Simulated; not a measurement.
Reactions of C₂H₇NO₂Si (`CC(=N)O[SiH2]O`).

Calculated with an electronic-structure code (gas phase, PBE0-D4/def2-TZVP geometries, no zero-point term in ΔE). CBS: MP2 limit from def2 TZ/QZ plus the TZ coupled-cluster correction, frozen cores. This one scheme is used for every species. For Ge outer-core shells are correlated without core-valence functions, which leaves a few kJ/mol of doubt a bond. Scalar relativity is left out up to krypton. Each species was taken in one conformer, which may not be the lowest.

(1) Order these by ΔE at CCSD(T)/CBS, lowest first. (Estimate.)
A. `CC(=N)O[SiH2]O` + `N=C=O` → `O=C=N[SiH2]O` + `CC(=N)O`
B. `CC(=N)O[SiH2]O` + `O[SiH](Cl)Cl` → `O[SiH2]O[SiH](Cl)Cl` + `CC(=N)O`
C. `CC(=N)O[SiH2]O` + `[NH2][GeH2][OH]` → `O[SiH2][NH][GeH2][OH]` + `CC(=N)O`
D. `CC(=N)O[SiH2]O` + `NBO` → `OBN[SiH2]O` + `CC(=N)O`

Largest T1 diagnostic: 0.018, for `N=C=O`.

Results:

(1) B (-3.7 kcal/mol), A (+2.3 kcal/mol), C (+6.2 kcal/mol), D (+13.9 kcal/mol).

Wall times of runs on species here: PBE0-D4/def2-TZVP vibrational analysis (6 runs), 16 s to 2.4 min each. They ran on 2 to 4 threads of various AMD EPYC, Arm Neoverse and Intel Xeon processors (where recorded). Some shared hosts; development build.
